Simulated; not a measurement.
Isolated molecules relaxed with PBE0-D4/def2-TZVP; ΔE leaves out vibrations. CCSD(T)/CBS is the MP2 limit (def2-TZVPP, def2-QZVPP) plus CCSD(T) − MP2 in def2-TZVPP, frozen cores. Elements past krypton have def2 core potentials. For Te outer-core shells are correlated without core-valence functions, which leaves a few kJ/mol of doubt a bond. One conformer a species, not always the lowest.

Consider the ligand exchange at a B–C bond: `OB(O)c1ccsc1` + `CC[TeH]` → `CC[Te]B(O)O` + `c1ccsc1`.

`OB(O)c1ccsc1`:

```xyz
13

O    -1.641    0.933   -1.693
B    -1.317    0.557   -0.424
O    -2.273    0.698    0.546
C     0.107   -0.006   -0.154
C     0.631   -0.448    1.096
C     1.916   -0.891    1.022
S     2.512   -0.780   -0.573
C     1.047   -0.141   -1.145
H    -2.541    1.265   -1.749
H    -1.987    0.416    1.416
H     0.080   -0.441    2.030
H     2.539   -1.275    1.815
H     0.929    0.113   -2.188
```

`CC[TeH]`:

Z-matrix (Å, degrees):
```
C
C 1 1.514
H 1 1.094 2 110.3
H 1 1.093 2 111.6 3 119.5
H 1 1.093 2 111.6 3 -119.6
Te 2 2.158 1 109.9 3 -180.0
H 2 1.089 1 111.7 3 -61.2
H 2 1.089 1 111.7 3 61.3
H 6 1.658 2 94.0 1 -179.8
```

`CC[Te]B(O)O`:

Z-matrix (Å, degrees):
```
C
C 1 1.515
H 1 1.095 2 110.7
H 1 1.091 2 111.0 3 120.0
H 1 1.093 2 112.1 3 -120.5
Te 2 2.159 1 114.2 3 -179.3
H 2 1.091 1 111.4 3 -61.5
H 2 1.092 1 112.7 3 57.9
B 6 2.178 2 95.7 1 -75.4
O 9 1.363 6 124.1 2 -3.2
O 9 1.355 6 116.5 2 177.1
H 10 0.959 9 114.5 6 -0.6
H 11 0.963 9 112.2 6 179.2
```

`c1ccsc1`:

Cartesian coordinates in Å:
```
C -0.302 -0.854 0.410
C -0.498 -0.207 -0.835
C 0.152 0.989 -0.908
S 1.000 1.326 0.532
C 0.493 -0.134 1.252
H -0.731 -1.813 0.670
H -1.096 -0.610 -1.642
H 0.176 1.687 -1.731
H 0.805 -0.385 2.254
```

```csv
species,CCSD/def2-TZVPP energy (Eh)
`OB(O)c1ccsc1`,-727.98331
`CC[TeH]`,-347.08532
`CC[Te]B(O)O`,-522.85781
`c1ccsc1`,-552.21532
```

(1) Work out ΔE.

Largest T1 diagnostic among the species: 0.013.

Results:

(1) ΔE = (-522.85781) + (-552.21532) − (-727.98331) − (-347.08532) = -0.00450 Eh = -11.8 kJ/mol. CCSD(T)/CBS gives -17.5 kJ/mol.

In def2-TZVPP, CCSD(T) changes the Hartree–Fock value by −10.2 kJ/mol (the triples alone add −2.1 kJ/mol) and MP2 changes it by −16.3 kJ/mol.

Wall times of runs on species here (9 to 13 atoms): PBE0-D4/def2-TZVPP single point (4 runs), 2.7 to 6.5 s each on 2 to 4 threads, plus one NVIDIA H100 GPU for 2 of the runs; MP2/def2-QZVPP single point (4 runs), 5.5 to 21 s each on 2 to 4 threads, plus one NVIDIA H100 GPU for 2 of the runs; CCSD(T)/def2-TZVPP single point (4 runs), 14 s to 1.9 min each on 2 to 4 threads, plus one NVIDIA H100 GPU for 2 of the runs; PBE0-D4/def2-TZVP vibrational analysis (2 runs), 1.9 to 2 min each on 2 to 4 threads. They ran on AMD EPYC 7R13 or AMD EPYC 7R43 (where recorded). Some hosts and some GPUs were shared, and the program was a development build.
